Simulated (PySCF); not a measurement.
## Polarisability and C₆ of Pu⁺ (plutonium, charge +1)

[Rn] 5f6 7s1, high-spin 8F determinant. Computed with PySCF 2.14 in ANO-RCC-VTZP (9s8p6d4f2g1h, 120 functions), with the spin-free X2C one-electron Hamiltonian (Gaussian nucleus). Coupled (time-dependent) response in atomic units; α is the mean over directions. The basis has no added diffuse functions, which lowers α and C₆.

```csv
method,mean α (bohr³),"α xx, yy, zz",C₆ (like pair),S(−4)
UHF,92.76,"96.98, 96.98, 84.33",944.9,6016
```

S(−4) is the Cauchy moment in α(ω) = α(0) + S(−4) ω² + …

Spin-orbit coupling is absent.

α(iu) at UHF:

```json
{"u (hartree)": "0", "α(iu) (bohr³)": "92.76"}
{"u (hartree)": "0.0500", "α(iu) (bohr³)": "80.08"}
{"u (hartree)": "0.100", "α(iu) (bohr³)": "57.98"}
{"u (hartree)": "0.200", "α(iu) (bohr³)": "30.61"}
{"u (hartree)": "0.300", "α(iu) (bohr³)": "19.71"}
{"u (hartree)": "0.500", "α(iu) (bohr³)": "11.90"}
{"u (hartree)": "0.750", "α(iu) (bohr³)": "8.311"}
{"u (hartree)": "1.00", "α(iu) (bohr³)": "6.406"}
{"u (hartree)": "1.50", "α(iu) (bohr³)": "4.251"}
{"u (hartree)": "2.00", "α(iu) (bohr³)": "3.047"}
{"u (hartree)": "3.00", "α(iu) (bohr³)": "1.798"}
{"u (hartree)": "5.00", "α(iu) (bohr³)": "0.8516"}
```

For an ion, C₆ is the dispersion term alone; charge-induced terms of lower order in 1/R come first.

The components differ because the open shell of this determinant is not spherical; for a pure term their mean is the scalar polarisability.

Spin-orbit coupling, absent here, splits the open shell strongly.
